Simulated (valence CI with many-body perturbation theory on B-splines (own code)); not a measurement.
# Forbidden lines of Es XXVI

Method: relativistic CI+MBPT: six valence electrons over a frozen Dirac-Fock core [Xe] 4f14, radial functions for each j: 7 s, 7 p, 8 d, 6 f, 4 g, 1 h, with the one-electron correlation potential Σ1 (screened to all orders), the two-electron term Σ2, the three-electron term Σ3, Breit, model QED; selected single and double excitations, second order for the rest, scaled by the run's own slope (own B-spline code, finite nucleus).

No measured spectrum was set against this ion. As an estimate, terms of the open shell hold to 2 to 4 % of their energy, and close levels can change places. Not all symmetries were solved, so the list stops early. Among the levels kept, up to 550 cm⁻¹ of a level comes from second order outside the variational space, and about a tenth of that is noise between levels of different J, which matters for small intervals. Only levels of the ground parity were solved; by the run's estimate the other parity begins above the list, which can be wrong where configurations are misplaced.

Lines 1 to 5 of 5 in falling wavelength, among levels below 128520 cm⁻¹, chosen from the decays that carry over 1 % of a level's rate. Wavelengths and rates use the calculated energies, so an error of 2000 cm⁻¹ moves a line at 7000 Å by 14 % and its rate by three times that or more. Electric multipoles are in the length gauge, E1 and E2 with the static RPA response of the core. Weak lines are less certain than strong ones. Lines between different terms over intervals too small for the method are left out, as are lines whose strength nearly cancels.

Levels are named by their leading jj configuration (3d3/2^4 stands for four electrons in 3d with j = 3/2), which in mixed levels can hold well under half, so a name can repeat and another be missing.

```csv
λ vac (Å),Upper,Lower,Type,A (s⁻¹),Branch %
7000,(5d3/2^4 5d5/2^2) J=2,(5d3/2^4 5d5/2^2) J=4,E2,2.67e-03,100.0
2828,(5d3/2^4 5d5/2^2) J=0,(5d3/2^4 5d5/2^2) J=2,E2,9.16e-01,100.0
954.2,(5d3/2^3 5d5/2^3) J=3,(5d3/2^4 5d5/2^2) J=2,M1,1.12e+04,25.4
839.7,(5d3/2^3 5d5/2^3) J=3,(5d3/2^4 5d5/2^2) J=4,M1,3.30e+04,74.6
812.3,(5d3/2^3 5d5/2^3) J=4,(5d3/2^4 5d5/2^2) J=4,M1,4.12e+04,100.0
```

Cost: the calculation behind this needed 38 min on one thread of Intel Xeon at 2.3 GHz. The host was shared, so the time is rough.
